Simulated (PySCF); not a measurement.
SMILES CC([N]C(C)C)C, doublet, GFN2-xTB optimised geometry.

```
21

C      0.27     0.82     0.00
C     -0.24     0.09    -1.26
C      0.23    -1.37    -1.22
N      0.29     0.73    -2.39
C     -0.53     1.59    -3.13
C      0.26     2.84    -3.53
C     -1.00     0.85    -4.40
H      1.35     0.82     0.00
H     -0.08     1.85     0.00
H     -0.10     0.32     0.89
H     -1.35     0.12    -1.24
H     -0.16    -1.91    -2.08
H     -0.11    -1.85    -0.31
H      1.32    -1.40    -1.26
H     -1.44     1.89    -2.57
H     -0.34     3.48    -4.17
H      1.16     2.54    -4.06
H      0.56     3.40    -2.64
H     -1.59    -0.02    -4.13
H     -0.13     0.52    -4.96
H     -1.60     1.51    -5.01
```

Density from unrestricted PBE0/def2-SVP (PySCF) at that geometry.

Minimum of the electron density along straight lines between bonded atoms, close to the bond critical point (lines longer than 1.1 times the sum of covalent radii, or with two minima, are not listed):

```tsv
bond	length / Å	ρ at the minimum / e bohr⁻³	∇²ρ there / e bohr⁻⁵	position (fraction from the first atom)
C1–C2	1.546	0.233	-0.51	0.50
C2–C3	1.532	0.243	-0.56	0.50
C2–N4	1.406	0.301	-0.95	0.38
N4–C5	1.406	0.301	-0.95	0.62
C5–C6	1.532	0.243	-0.56	0.50
C5–C7	1.546	0.233	-0.51	0.50
C1–H8	1.086	0.278	-1.03	0.63
C1–H10	1.087	0.276	-1.01	0.62
C2–H11	1.109	0.270	-0.95	0.62
C3–H12	1.087	0.277	-1.01	0.62
C3–H13	1.087	0.276	-1.00	0.62
C3–H14	1.086	0.278	-1.03	0.63
C5–H15	1.109	0.270	-0.95	0.62
C6–H16	1.087	0.276	-1.00	0.62
C6–H17	1.086	0.278	-1.03	0.63
C6–H18	1.087	0.277	-1.01	0.62
C7–H19	1.087	0.277	-1.01	0.62
C7–H20	1.086	0.278	-1.03	0.63
C7–H21	1.087	0.276	-1.01	0.62
```
